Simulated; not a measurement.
Fm III, configuration [Rn] 5f12 (the NIST ground configuration). Method: scalar-relativistic Kohn-Sham, LDA (Slater exchange, VWN5 correlation), spin-polarised, spherical densities, finite nucleus; open shells are filled with parallel spins first (spin-orbit coupling, left out, can overturn this in heavy ions); Fermi nuclear charge, rms radius 5.89 fm (estimated from 0.836 A^(1/3) + 0.57 fm); hard spherical wall at 3 bohr; computed with a radial shooting solver on a logarithmic mesh with Libxc functionals. Some entries of the table are withheld. Estimate them.

| orbital | occ. | eigenvalue (eV) | <r^2> (bohr^2) | <r> (bohr) |
|---|---|---|---|---|
| 1s down | 1 | -142462.9 | 0.0002052 | 0.01201 |
| 1s up | 1 | -142462.9 | 0.0002052 | 0.01201 |
| 2s up | 1 | -27535.49 | 0.003030 | 0.05035 |
| 2s down | 1 | -27535.48 | 0.003030 | 0.05035 |
| 2p up | 3 | -22147.52 | 0.002845 | 0.04812 |
| 2p down | 3 | -22147.51 | 0.002845 | 0.04812 |
| 3s up | 1 | -7136.262 | 0.01945 | 0.1302 |
| 3s down | 1 | -7135.988 | 0.01945 | 0.1302 |
| 3p up | 3 | -5668.702 | 0.02162 | 0.1364 |
| 3p down | 3 | -5668.414 | 0.02162 | 0.1364 |
| 3d up | 5 | -4552.957 | 0.01815 | 0.1247 |
| 3d down | 5 | -4552.721 | 0.01815 | 0.1247 |
| 4s up | 1 | -1905.690 | 0.08821 | 0.2796 |
| 4s down | 1 | -1905.488 | 0.08821 | 0.2796 |
| 4p up | 3 | -1427.889 | 0.1056 | 0.3050 |
| 4p down | 3 | -1427.702 | 0.1055 | 0.3050 |
| 4d up | 5 | -1003.181 | 0.1141 | 0.3151 |
| 4d down | 5 | -1002.975 | 0.1141 | 0.3151 |
| 4f up | 7 | -573.3062 | 0.1079 | 0.3048 |
| 4f down | 7 | -573.0196 | 0.1078 | 0.3048 |
| 5s up | 1 | -442.9887 | 0.3592 | 0.5668 |
| 5s down | 1 | -442.1521 | 0.3588 | 0.5665 |
| 5p up | 3 | -289.3524 | 0.4653 | 0.6438 |
| 5p down | 3 | -288.3282 | 0.4648 | 0.6434 |
| 5d up | 5 | -144.0947 | 0.6316 | 0.7454 |
| 5d down | 5 | -142.9437 | 0.6312 | 0.7451 |
| 6s up | 1 | -69.2502 | 1.739 | 1.251 |
| 6s down | 1 | -68.2822 | 1.747 | 1.253 |
| 6p up | 3 | -33.6678 | 2.473 | 1.500 |
| 6p down | 3 | -32.9419 | 2.486 | 1.504 |
| 5f up | 7 | (1) | (2) | 1.065 |
| 5f down | 5 | (3) | (4) | 1.069 |
| 6d up | 0 | (5) | 3.329 | 1.755 |
| 6d down | 0 | (6) | 3.341 | 1.759 |
| 7s up | 0 | 13.9152 | 3.932 | 1.888 |
| 7s down | 0 | 14.3731 | 3.933 | 1.888 |
| 7p up | 0 | 39.7472 | 3.898 | 1.857 |
| 7p down | 0 | 40.2517 | 3.895 | 1.856 |

Answer. 
(1) 5f up eigenvalue (eV): -13.2666
(2) 5f up <r^2> (bohr^2): 1.341
(3) 5f down eigenvalue (eV): -12.1753
(4) 5f down <r^2> (bohr^2): 1.353
(5) 6d up eigenvalue (eV): 0.8603
(6) 6d down eigenvalue (eV): 1.3629

Run time: the calculation behind this took 0.25 s on one thread (processor not recorded).
